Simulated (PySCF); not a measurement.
Species: C5H5BBrNO2.
Structure used (PBE0-D3(BJ)/def2-SVP), in Å, numbered top down from 1:
```xyz
15
C5H5BBrNO2 angstrom
O     -2.461   -1.430    1.037
B     -1.980   -0.912   -0.109
O     -2.725   -0.990   -1.242
C     -0.535   -0.243   -0.026
C      0.157    0.366   -1.077
C      1.424    0.902   -0.858
C      1.958    0.808    0.423
Br     3.664    1.494    0.810
C      1.209    0.191    1.431
N      0.007   -0.313    1.204
H     -1.782   -1.280    1.718
H     -2.307   -0.594   -2.009
H     -0.283    0.428   -2.077
H      1.987    1.382   -1.661
H      1.613    0.111    2.446
```

Computed with PySCF at PBE0/pcSseg-1 and CAM-B3LYP/def2-SVPD, non-relativistic, on one gas-phase PBE0-D3(BJ)/def2-SVP geometry that isn't relaxed in the solvent. The solvent is an IEF-PCM continuum (Bondi radii, 1.10 Å for H, scaled by 1.2). Specific hydrogen bonds and non-electrostatic terms are outside this model. Spin–orbit coupling is left out although an atom past zinc is present.

Gas phase at PBE0/pcSseg-1: HOMO -7.73 eV, LUMO -1.79 eV, dipole 3.98 D.

Question: What does the continuum do to the energy, the frontier levels and the dipole at PBE0/pcSseg-1 in cyclohexane and acetone?

Answer: 
| solvent | ε | E(solvent) − E(gas) (kcal/mol) | polarisation term (kcal/mol) | distortion of the solute (kcal/mol) | HOMO (eV) | LUMO (eV) | dipole (D) |
| --- | --- | --- | --- | --- | --- | --- | --- |
| cyclohexane | 2.017 | -3.83 | -4.05 | 0.22 | -7.63 | -1.68 | 4.37 |
| acetone | 20.49 | -9.67 | -11.15 | 1.48 | -7.52 | -1.57 | 4.99 |

Polarisation term: ½ Σ q·V over the induced surface charges. Distortion: the rise of the solute's own energy as its density leaves the gas-phase optimum. From cyclohexane to acetone the lowering changes by a factor 2.53, Onsager's factor (ε − 1)/(2ε + 1) by 2.30 and ε itself by 10.2.

Question: Which radius a makes the point-dipole formula ΔE = −[(ε − 1)/(2ε + 1)]·μ²/a³ give the value in acetone, with the gas-phase dipole?

Answer: μ = 1.566 au and |ΔE| = 0.01542 Eh give a = 2.22 Å; the farthest nucleus lies 4.04 Å from the centroid of the nuclei, so such a sphere wouldn't even hold the nuclei. The formula assumes a rigid point dipole at the centre of a sphere.

Question: Give the dipole vector in the frame of the coordinates (D, pointing from negative to positive charge), gas and acetone.

Answer: Gas (2.87, 1.90, -2.00), solvent (3.35, 2.36, -2.86). Its length changes by +26 % and its direction by 5°.

Question: Which ESP-fitted charges (PBE0/pcSseg-1) respond most in acetone (means over atoms taken as equivalent)?

Answer: 
```
  atoms                  environment  gas (e)  solvent (e)  change
  O1/O3           boron-bound oxygen   -0.537       -0.600  -0.063
    N10       pyridine-type nitrogen   -0.727       -0.776  -0.049
H11/H12            hydroxyl hydrogen   +0.359       +0.397  +0.038
     B2       three-coordinate boron   +0.377       +0.410  +0.033
    H13            aromatic hydrogen   +0.237       +0.269  +0.032
    H14            aromatic hydrogen   +0.046       +0.063  +0.017
     C4  substituted aromatic carbon   +0.590       +0.607  +0.017
     C6           aromatic CH carbon   +0.499       +0.513  +0.014
    Br8                 aryl bromine   +0.029       +0.017  -0.012
     C5           aromatic CH carbon   -0.743       -0.754  -0.011
    H15            aromatic hydrogen   +0.014       +0.024  +0.010
     C7         aromatic C–Br carbon   -0.600       -0.609  -0.009
```

Question: How do the nuclear quadrupole coupling constants eQVzz/h respond in acetone?

Answer: 
```
    nucleus  Q (barn)  gas (MHz)  solvent (MHz)  η gas  η solvent
  17O at O1   -0.0256      -7.04          -6.86   0.17       0.21
  11B at B2   0.04059       3.20           3.26   0.10       0.13
  17O at O3   -0.0256      -8.46          -7.84   0.24       0.24
79Br at Br8     0.313     582.68         575.27   0.06       0.07
 14N at N10   0.02044      -5.15          -5.03   0.37       0.36
```

Gas phase at CAM-B3LYP/def2-SVPD: HOMO -8.92 eV, LUMO -0.77 eV, dipole 3.97 D.

Question: What does the continuum do to the energy, the frontier levels and the dipole at CAM-B3LYP/def2-SVPD in acetone?

Answer: 
| solvent | ε | E(solvent) − E(gas) (kcal/mol) | polarisation term (kcal/mol) | distortion of the solute (kcal/mol) | HOMO (eV) | LUMO (eV) | dipole (D) |
| --- | --- | --- | --- | --- | --- | --- | --- |
| acetone | 20.49 | -9.40 | -11.11 | 1.71 | -8.68 | -0.52 | 5.13 |

Question: How does the static polarisability (CAM-B3LYP/def2-SVPD, frozen core, with the continuum's full static response) change?

Answer: 
| medium | isotropic (au) | principal values (au) | ⟨r²⟩ of the electrons (bohr²) |
| --- | --- | --- | --- |
| gas | 107.2 | 64.4, 103.4, 153.9 | 2838.5 |
| acetone | 145.4 | 88.4, 146.4, 201.5 | 2841.0 |

The isotropic value in acetone is 1.36 times the gas-phase one; no cavity-field correction is applied. ⟨r²⟩ is taken about the centre of nuclear charge.

Wall-clock times with 15 atoms in the input: PBE0/pcSseg-1 NMR shielding (3 runs), 67 to 86 s each; TDDFT CAM-B3LYP/def2-SVPD (2 runs), 2.3 to 11 min each. They ran on one thread of Arm Neoverse N1. The times give a sense of scale, and aren't a controlled comparison. The hosts were shared, so the times are rough.
